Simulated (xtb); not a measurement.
HI$_{2}$Si, charge +1, singlet, from a rough starting geometry (a state made from the parent by changing its charge); GFN2-xTB (xtb).

xtb was given this input:
```
$ xtb mol.xyz --gfn 2 --chrg 1 --opt vtight --json

# file mol.xyz
4

I     -2.10484597    -0.99666519     0.01613317
Si     0.07809702     0.21738765    -0.03472936
I      2.15163551    -0.85619186    -0.01601942
H      0.01109506     1.66248461    -0.03495181
```

Output, abridged:

```
   ID    Z sym.   atoms
    1   53 I      1, 3
    2   14 Si     2
    3    1 H      4

           -------------------------------------------------
          |                Calculation Setup                |
           -------------------------------------------------

           -------------------------------------------------
          |                 G F N 2 - x T B                 |
           -------------------------------------------------

          ...................................................
          :                      SETUP                      :
          :.................................................:
          :  # basis functions                  31          :
          :  # atomic orbitals                  28          :
          :  # shells                           10          :
          :  # electrons                        18          :
          :  max. iterations                   250          :
          :  Hamiltonian                  GFN2-xTB          :
          :  restarted?                      false          :
          :  GBSA solvation                  false          :
          :  PC potential                    false          :
          :  electronic temp.          300.0000000     K    :
          :  accuracy                    1.0000000          :
          :  -> integral cutoff          0.2500000E+02      :
          :  -> integral neglect         0.1000000E-07      :
          :  -> SCF convergence          0.1000000E-05 Eh   :
          :  -> wf. convergence          0.1000000E-03 e    :
          :  Broyden damping             0.4000000          :
          :  net charge                          1          :
          :  unpaired electrons                  0          :
          ...................................................

 iter      E             dE          RMSdq      gap      omega  full diag
   1     -9.1511272 -0.915113E+01  0.136E+01    4.89       0.0  T
   2     -8.8772415  0.273886E+00  0.240E+01    1.28       1.0  T
   3     -9.4653618 -0.588120E+00  0.158E+01    2.41       1.0  T
   4     -9.4657741 -0.412242E-03  0.158E+01    2.41       1.0  T
   5     -9.3718367  0.939374E-01  0.732E+00    1.94       1.0  T
   6     -9.4242288 -0.523921E-01  0.526E+00    2.10       1.0  T
   7     -9.4954285 -0.711997E-01  0.104E+00    2.83       1.0  T
   8     -9.4954438 -0.152870E-04  0.874E-01    2.81       1.0  T
   9     -9.4968059 -0.136212E-02  0.239E-01    2.90       1.0  T
  10     -9.4968759 -0.699851E-04  0.143E-01    2.97       1.0  T
  11     -9.4969215 -0.455942E-04  0.769E-02    2.96       1.0  T
  12     -9.4969180  0.344014E-05  0.631E-02    2.96       1.0  T
  13     -9.4969307 -0.126835E-04  0.209E-02    2.94       2.4  T
  14     -9.4969251  0.558383E-05  0.413E-02    2.93       1.2  T
  15     -9.4969281 -0.297126E-05  0.302E-02    2.94       1.7  T
  16     -9.4969310 -0.288714E-05  0.895E-03    2.94       5.6  T
  17     -9.4969312 -0.192051E-06  0.342E-03    2.94      14.6  T
  18     -9.4969312 -0.442854E-07  0.367E-04    2.94     136.4  T
  19     -9.4969312 -0.810587E-10  0.195E-04    2.94     256.3  T

   *** convergence criteria satisfied after 19 iterations ***

         :::::::::::::::::::::::::::::::::::::::::::::::::::::
         ::                     SUMMARY                     ::
         :::::::::::::::::::::::::::::::::::::::::::::::::::::
         :: total energy              -9.457978202577 Eh    ::
         :: gradient norm              0.064619426218 Eh/a0 ::
         :: HOMO-LUMO gap              2.943269188797 eV    ::
         ::.................................................::
         :: SCC energy                -9.496930740368 Eh    ::
         :: -> isotropic ES            0.124008879175 Eh    ::
         :: -> anisotropic ES          0.000027516583 Eh    ::
         :: -> anisotropic XC         -0.012217742089 Eh    ::
         :: -> dispersion             -0.003555969272 Eh    ::
[...]
 * total energy  :    -9.4579782 Eh     change       -0.1087503E-09 Eh
 * total energy  :    -9.4156438 Eh     change        0.4233437E-01 Eh
 * total energy  :    -9.4560978 Eh     change       -0.4045394E-01 Eh
 * total energy  :    -9.4285286 Eh     change        0.2756915E-01 Eh
 * total energy  :    -9.4617597 Eh     change       -0.3323109E-01 Eh
 * total energy  :    -9.4622537 Eh     change       -0.4939464E-03 Eh
 * total energy  :    -9.4621767 Eh     change        0.7699248E-04 Eh
 * total energy  :    -9.4624601 Eh     change       -0.2833948E-03 Eh
 * total energy  :    -9.4624763 Eh     change       -0.1622362E-04 Eh
 * total energy  :    -9.4624800 Eh     change       -0.3743037E-05 Eh
 * total energy  :    -9.4624811 Eh     change       -0.1113676E-05 Eh
 * total energy  :    -9.4624811 Eh     change       -0.1591781E-08 Eh
   *** GEOMETRY OPTIMIZATION CONVERGED AFTER 12 ITERATIONS ***
         :: total energy              -9.462481136319 Eh    ::
[...]
           -------------------------------------------------

    * Orbital Energies and Occupations

         #    Occupation            Energy/Eh            Energy/eV
      -------------------------------------------------------------
         1        2.0000           -1.0160512             -27.6482
         2        2.0000           -0.9645993             -26.2481
         3        2.0000           -0.8823582             -24.0102
         4        2.0000           -0.6952493             -18.9187
         5        2.0000           -0.6884848             -18.7346
         6        2.0000           -0.6514696             -17.7274
         7        2.0000           -0.6469902             -17.6055
         8        2.0000           -0.6425877             -17.4857
         9        2.0000           -0.6399866             -17.4149 (HOMO)
        10                         -0.5241227             -14.2621 (LUMO)
        11                         -0.4817230             -13.1084
        12                         -0.4391004             -11.9485
        13                         -0.3973424             -10.8122
        14                         -0.3380843              -9.1997
        15                         -0.3059224              -8.3246
        16                         -0.2750310              -7.4840
        17                         -0.2557770              -6.9600
        18                         -0.2202655              -5.9937
        19                         -0.2198924              -5.9836
        20                         -0.2167903              -5.8992
       ...                                ...                  ...
        28                          1.1089299              30.1755
      -------------------------------------------------------------
                  HL-Gap            0.1158639 Eh            3.1528 eV
             Fermi-level           -0.5820547 Eh          -15.8385 eV

     #   Z          covCN         q      C6AA      α(0)
     1  53 I        0.888     0.158   360.469    32.775
     2  14 Si       2.658     0.575   171.820    28.785
     3  53 I        0.888     0.158   360.467    32.775
     4   1 H        0.922     0.110     1.700     2.039

 Mol. C6AA /au·bohr⁶  :       2718.611947
 Mol. C8AA /au·bohr⁸  :     227764.244104
 Mol. α(0) /au        :         96.374949

Wiberg/Mayer (AO) data.
largest (>0.10) Wiberg bond orders for each atom

 ---------------------------------------------------------------------------
     #   Z sym  total        # sym  WBO       # sym  WBO       # sym  WBO
 ---------------------------------------------------------------------------
     1  53 I    1.678 --     2 Si   1.492     3 I    0.101
     2  14 Si   3.802 --     1 I    1.492     3 I    1.492     4 H    0.817
     3  53 I    1.678 --     2 Si   1.492     1 I    0.101
     4   1 H    0.988 --     2 Si   0.817
 ---------------------------------------------------------------------------

Topologies differ in total number of bonds
Writing topology from bond orders to xtbtopo.mol

molecular dipole:
                 x           y           z       tot (Debye)
 q only:        0.064       0.038      -0.033
   full:        0.049       0.714      -0.042       1.823
molecular quadrupole (traceless):
                xx          xy          yy          xz          yz          zz
 q only:        3.856       0.096      -0.275      -0.054      -0.044      -3.581
  q+dip:       -1.444      -0.021       2.392       0.001      -0.076      -0.948
   full:       -2.603      -0.011       0.827       0.027      -0.023       1.776

optimized geometry written to: xtbopt.xyz

           -------------------------------------------------
          | TOTAL ENERGY               -9.462481136319 Eh   |
          | GRADIENT NORM               0.000094464132 Eh/α |
          | HOMO-LUMO GAP               3.152816237762 eV   |
           -------------------------------------------------

normal termination of xtb
```
